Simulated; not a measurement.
Geometry optimisation, RKS B3LYP-D4/def2-SVP.

input.yaml

```yaml
crystal:
  periodic: [false, false, false]
  atoms:
    - { symbol: Sn, position_ang: [-0.564779, 1.165002, -0.842586] }
    - { symbol: F, position_ang: [-2.093508, -1.641071, -0.203356] }
    - { symbol: H, position_ang: [-1.310549, 0.654787, -2.290749] }
    - { symbol: H, position_ang: [-1.628318, 1.483378, 0.464221] }
    - { symbol: H, position_ang: [0.532034, 2.470872, -1.084981] }
    - { symbol: H, position_ang: [-1.199628, -1.808826, -0.294578] }
    - { symbol: O, position_ang: [0.593779, -0.440273, -0.349966] }
    - { symbol: C, position_ang: [1.265585, -0.454647, 0.885886] }
    - { symbol: H, position_ang: [0.578037, -0.39696, 1.75483] }
    - { symbol: H, position_ang: [2.000571, 0.369854, 0.985825] }
    - { symbol: H, position_ang: [1.826876, -1.402016, 0.975553] }
basis:
  gaussian: { orbitals: def2-SVP }
hamiltonian:
  xc: b3lyp
  dispersion: d4
relax:
  f_tol: 0.03
  max_steps: 50
output:
  orbitals: {}
```

Run as:

```bash
$ dft run input.yaml --threads 2 --pin off --max-ram 3072MiB --backend cpu --events-out ev --progress --plain --runs-dir out
```

Task: Where does it end, and by what steps?

Result: The run converged. After 12 steps the energy has fallen by 0.278 eV; H6 moved furthest, 0.45 Å.

```tsv
step	energy less start (eV)	largest force component (eV/Å)	accepted
0	0.0000	1.324	yes
1	-0.1395	0.260	yes
2	-0.2402	0.838	yes
3	-0.2380	0.858	no
4	-0.2735	0.138	yes
5	-0.2749	0.057	yes
6	-0.2766	0.042	yes
7	-0.2770	0.039	yes
8	-0.2775	0.048	yes
9	-0.2779	0.053	yes
10	-0.2781	0.045	yes
11	-0.2783	0.030	yes
12	-0.2784	0.019	yes
```

```xyz
11
Properties=species:S:1:pos:R:3
Sn -0.680 1.103 -0.823
F -1.881 -1.591 -0.330
H -1.310 0.677 -2.346
H -1.824 1.499 0.387
H 0.559 2.297 -0.925
H -0.936 -1.449 -0.208
O 0.349 -0.554 -0.210
C 1.238 -0.497 0.886
H 0.721 -0.292 1.845
H 2.016 0.277 0.745
H 1.748 -1.470 0.978
```

Whether the end is a true minimum wasn't checked by a vibrational analysis.

The run took 45 s on 2 threads of Arm Neoverse V1, with other jobs on the host, peak memory 0.24 GiB.
